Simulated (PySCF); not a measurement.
# Ionising AlAt

r²SCAN; PySCF, scalar-relativistic core potentials, basis sets Al def2-SVPD, At def2-SVPD with ECP60. Neutral (UKS): singlet (closed shell), Re = 2.655 Å, ωe = 286 cm⁻¹, De = 3.67 eV, HOMO -5.97 eV, LUMO -2.56 eV.

AlAt⁺ (UKS): doublet (σ ↑), Re = 2.498 Å, ωe = 348 cm⁻¹. The energies at the minima are -504.96265 hartree for AlAt and -504.65342 for AlAt⁺.

(1) Work out the adiabatic ionisation energy, without and with harmonic zero-point energies (1 hartree = 27.2114 eV, 1 eV = 8065.5 cm⁻¹), and the change of the bond length.

AlAt⁻ (UKS): doublet (π ↑), Re = 2.907 Å, ωe = 183 cm⁻¹. The energies at the minima are -504.96265 hartree for AlAt and -504.98414 for AlAt⁻.

(2) Work out the adiabatic electron affinity, without and with harmonic zero-point energies (1 hartree = 27.2114 eV, 1 eV = 8065.5 cm⁻¹), and the change of the bond length.

Spin–orbit coupling is left out, which matters for elements this heavy, above all for dissociation energies. The highest Kohn–Sham level is positive in this anion. Much of that is self-interaction error, but it also means that the finite basis helps to hold the extra electron. States were picked by a PBE0 search and need not be the measured ground states.

Answers

(1) At r²SCAN: 0.30923 hartree = 8.415 eV between the minima; the zero-point term (348.0 − 286.0)/2 cm⁻¹ = +0.004 eV makes it 8.418 eV. Re changes by -15.7 pm against the neutral. Minus the HOMO energy is 5.97 eV, -2.44 eV from the value between the minima; self-interaction puts the Kohn–Sham level too high, less so with exact exchange. The electron leaves a σ orbital, and the shorter bond of the ion fits an antibonding orbital, or a change in how ionic the bond is.

(2) At r²SCAN: 0.02149 hartree = 0.585 eV between the minima; the zero-point term (286.0 − 183.0)/2 cm⁻¹ = +0.006 eV makes it 0.591 eV. Re changes by +25.2 pm against the neutral. The electron enters a π orbital, and the longer bond of the ion fits an antibonding orbital, or a change in how ionic the bond is.
